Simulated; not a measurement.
Reactions of Cl3ISi (`Cl[Si](Cl)(Cl)I`).

Gas-phase electronic energies from the program, PBE0-D4/def2-TZVP geometries. CBS: MP2 limit from def2 TZ/QZ plus the TZ coupled-cluster correction, frozen cores. This one scheme is used for every species. DFT in def2-TZVPP. Elements past krypton have def2 core potentials. For Br, I, Mo, Se, Sn outer-core shells are correlated without core-valence functions, which leaves a few kJ/mol of doubt a bond. Scalar relativity is left out up to krypton. Each species was taken in one conformer, which may not be the lowest.

| reaction | CCSD(T)/CBS(def2) (eV) |
| --- | --- |
| `Cl[Si](Cl)(Cl)I` + `CC(C)I` → `Cl[Si](Cl)(I)I` + `CC(C)Cl` | 0.29 |
| `Cl[Si](Cl)(Cl)I` + `CC(C)[NH][AlH2]` → `CC(C)N[Si](Cl)(Cl)Cl` + `[AlH2][I]` | -0.65 |
| `Cl[Si](Cl)(Cl)I` + `CSBO` → `Cl[SiH](Cl)I` + `CSB(O)Cl` | ? |
| `Cl[Si](Cl)(Cl)I` + `C[Si@H]1C[C@H]1F` → `F[Si](Cl)(Cl)I` + `C[Si@H]1C[C@H]1Cl` | -0.89 |
| `Cl[Si](Cl)(Cl)I` + `CC[CH2][SnH3]` → `Cl[Si](Cl)(Cl)[SnH3]` + `CCCI` | ? |
| `Cl[Si](Cl)(Cl)I` + `O[Si](F)(F)F` → `F[Si](F)(F)O[Si](Cl)(Cl)Cl` + HI | -0.42 |
| `Cl[Si](Cl)(Cl)I` + H–F → `F[Si](Cl)(Cl)Cl` + HI | -0.62 |
| `Cl[Si](Cl)(Cl)I` + `[F][Mo]([F])(=[S])=[S]` → `F[Si](Cl)(Cl)I` + `[F][Mo](=[S])(=[S])[Cl]` | ? |
| `Cl[Si](Cl)(Cl)I` + H₂Se → `Cl[Si](Cl)(Cl)[SeH]` + HI | 0.17 |
| `Cl[Si](Cl)(Cl)I` + HBr → `Cl[Si](Cl)(Cl)Br` + HI | -0.09 |

Question: Fill in the missing values. (Estimate.)

Answer: the program gave: `Cl[Si](Cl)(Cl)I` + `CSBO` → `Cl[SiH](Cl)I` + `CSB(O)Cl`: 0.00 eV; `Cl[Si](Cl)(Cl)I` + `CC[CH2][SnH3]` → `Cl[Si](Cl)(Cl)[SnH3]` + `CCCI`: +0.63 eV; `Cl[Si](Cl)(Cl)I` + `[F][Mo]([F])(=[S])=[S]` → `F[Si](Cl)(Cl)I` + `[F][Mo](=[S])(=[S])[Cl]`: -0.73 eV.

Largest T1 diagnostic: 0.025, for `[F][Mo]([F])(=[S])=[S]`.

Wall times of runs on species here (2 to 16 atoms): PBE0-D4/def2-TZVPP single point (27 runs), 0.15 to 12 s each on 2 to 4 threads, plus one NVIDIA H100 GPU for 2 of the runs; PBE0-D4/def2-TZVP vibrational analysis (22 runs), 1.2 s to 6.9 min each on 2 to 4 threads, plus one NVIDIA H100 GPU for 2 of the runs. They ran on various AMD EPYC, Arm Neoverse and Intel Xeon processors (where recorded). Some hosts and some GPUs were shared, and the program was a development build.
